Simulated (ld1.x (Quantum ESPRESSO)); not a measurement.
**francium TM: all-electron and pseudo phase curves**

ld1.x (Quantum ESPRESSO) 7.5 input, shortened:

```
&input
   title='Fr', zed=87., rel=1, dft='PBE', iswitch=3,
   config='[Rn] 6d0 7s0.5 7p0'
 /
 &inputp
   pseudotype=2, tm=.true., lloc=-2, rcloc=3.50,
   nlcc=.false.
 /
3
7S  1  0   0.50   0.00  4.20  4.20  0.0
7P  2  1   0.00   0.00  4.15  4.15  0.0
6D  3  2   0.00   0.00  4.20  4.20  0.0
 &test
   configts(1)='6d0 7s0.5 7p0'
 /
```

The phase is arctan(r·u′/u) with u = r·R(r), unwrapped; energies in Ry, scanned from -2 to 5 Ry. A pole is an energy at which the radial function vanishes at the test radius. The pseudo phase is shifted by a multiple of π to meet the all-electron one at the reference energy, and phase errors are pseudo minus all-electron; the curves can meet again beyond the range given. Levels narrower than the energy grid can be missing from the lists of poles.

For each channel, where are the poles, and over which energies does the pseudopotential scatter like the atom?

```csv
channel,radius (bohr),reference energy (Ry),"poles, all-electron","poles, pseudo",unbroken range about the reference energy with phases within 0.05 rad,phase error 1 Ry above the reference energy (rad)
s,4.55,-0.29,"0.50, 3.68","0.06, 0.64, 3.12",below -0.1,-3.106
p,4.55,-0.15,"-1.04, 1.28, 4.72","0.16, 2.68",-0.7 to 0.0,-2.623
d,4.55,-0.15,"0.25, 2.62","0.25, 2.59",below 3.8,-0.002
```

Phases in the p channel:

```
E (Ry)  all-electron   pseudo
 -2.00         1.392   -1.739
 -1.52         1.344   -1.766
 -1.04        -1.564   -1.810
 -0.56        -1.862   -1.897
 -0.08        -2.243   -2.254
  0.40        -4.197   -5.463
  0.88        -4.611   -7.274
  1.36        -4.728   -7.650
  1.84        -4.815   -7.763
  2.32        -4.963   -7.822
  2.80        -6.049   -7.864
  3.28        -7.588   -7.903
  3.76        -7.751   -7.954
  4.24        -7.814   -8.085
  4.72        -7.854  -10.463
```

The run behind this took 1.5 s on one thread (processor not recorded).
